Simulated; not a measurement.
Es LXVI, 34 electrons, occupied as [Ar] 3d10 4s2 4p4. Calculated with a radial shooting solver on a logarithmic mesh with Libxc functionals: scalar-relativistic Kohn-Sham, r2SCAN, spin-polarised, spherical densities, finite nucleus; open shells are filled with parallel spins first (spin-orbit coupling, left out, can overturn this in heavy ions); meta-GGA in the generalised Kohn-Sham scheme; Fermi nuclear charge, rms radius 5.85 fm (estimated from 0.836 A^(1/3) + 0.57 fm).

Normalised radial functions P(r) = r R(r), r in bohr:

r         4s down  4p down
0.001029   0.4234   0.0182
0.001308   0.4823   0.0266
0.00165    0.5411   0.0381
0.002097   0.6007   0.0553
0.002645   0.6524   0.0790
0.003362   0.6924   0.1136
0.00424    0.7082   0.1604
0.00539    0.6876   0.2270
0.006798   0.6169   0.3132
0.008642   0.4751   0.4288
0.0109     0.2600   0.5667
0.01385   -0.0434   0.7298
0.01747   -0.3926   0.8884
0.02221   -0.7520   1.0144
0.02801   -0.9985   1.0392
0.03561   -1.0141   0.8850
0.04491   -0.6844   0.4973
0.05709    0.0221  -0.1487
0.072      0.8628  -0.8711
0.09153    1.4533  -1.3970
0.1154     1.2779  -1.3073
0.1467     0.1686  -0.3972
0.1851    -1.3107   0.9694
0.2352    -2.3041   2.0882
0.2967    -2.1713   2.2162
0.3771    -1.2695   1.4665
0.4756    -0.4669   0.6184
0.6046    -0.0928   0.1457
0.7625    -0.0098   0.0189

4s down: eigenvalue -5234.3 eV, 3 radial nodes at r = 0.0134, 0.0567, 0.151 bohr, <r> = 0.259 bohr, 90 % of the charge inside 0.366 bohr. 4p down: eigenvalue -4701.5 eV, 2 radial nodes at r = 0.0543, 0.158 bohr, <r> = 0.273 bohr, 90 % of the charge inside 0.389 bohr.

Cost: the calculation behind this took 0.23 s of wall time on one thread (processor not recorded).
